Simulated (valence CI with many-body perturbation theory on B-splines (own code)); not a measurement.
Which ion has this spectrum?

A relativistic CI+MBPT calculation for an atom or ion with 65 electrons gives these levels (eV):

| J | Parity | E | g |
| --- | --- | --- | --- |
| 3/2 | odd | 0.00 | 1.35 |
| 3/2 | odd | 88.04 | 1.46 |
| 5/2 | odd | 91.58 | 1.20 |
| 1/2 | odd | 96.16 | 0.66 |
| 3/2 | even | 116.70 | 0.79 |
| 5/2 | even | 137.20 | 1.21 |
| 5/2 | even | 163.76 | 1.47 |
| 1/2 | even | 173.27 | 2.07 |
| 3/2 | even | 174.23 | 1.18 |
| 3/2 | odd | 184.90 | 1.31 |

The energies are calculated, and their last digits are not significant.

Q: Which is it?
A. Es34+
B. Cf33+
C. Cm31+
D. Pu29+

A: C. Cm31+, ground level (5s^2 5p1/2^2 5p3/2) J=3/2.

Run time: the run behind this took 2.4 min (wall time) on one thread of Arm Neoverse V2. The host was shared, so the time is rough.
